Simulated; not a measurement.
The numbers below are computed, except where a source is named.
These are the eigenvalues of the occupied orbitals of an atom or ion with whole-number occupations (hartree). Code: a radial shooting solver on a logarithmic mesh with Libxc functionals. Model: Dirac Kohn-Sham, BLYP, spin-unpolarised, spherical densities, finite nucleus; Fermi nuclear charge, rms radius of each element as measured or else 0.836 A^(1/3) + 0.57 fm.

orbital  eigenvalue
1s1/2     -5632.317
2s1/2     -1100.328
2p1/2     -1067.390
2p3/2     -816.3344
3s1/2     -287.3345
3p1/2     -271.7493
3p3/2     -212.2253
3d3/2     -187.7330
3d5/2     -176.5761
4s1/2     -77.78410
4p1/2     -70.41523
4p3/2     -54.04385
4d3/2     -42.45023
4d5/2     -39.59795
4f5/2     -24.31982
4f7/2     -23.51363
5s1/2     -18.19613
5p1/2     -15.08212
5p3/2     -10.72777
5d3/2      -6.17796
5d5/2      -5.54070
6s1/2      -2.59754
6p1/2      -1.64845
6p3/2      -0.97542
5f5/2      -0.49676
5f7/2      -0.39939
7s1/2      -0.20837
6d3/2      -0.08509
7p1/2      -0.07775

Which element is it, and in what charge state? The configuration may be excited.

Answer. Z = 103, lawrencium, charge 0: Lr in [Rn] 5f14 6d(3/2: 1, 5/2: 0) 7s1 7p(1/2: 1, 3/2: 0). The list shows which subshells hold electrons but not how many an open one holds; the 1s level, -5632.3 hartree, gives Z - s = 106.1 by -(Z - s)^2/2, which with screening and relativity narrows Z to a few neighbours, and the depths of the outer levels then fix element, charge and occupations together.

The run behind this needed 0.31 s of wall time on one thread (processor not recorded).
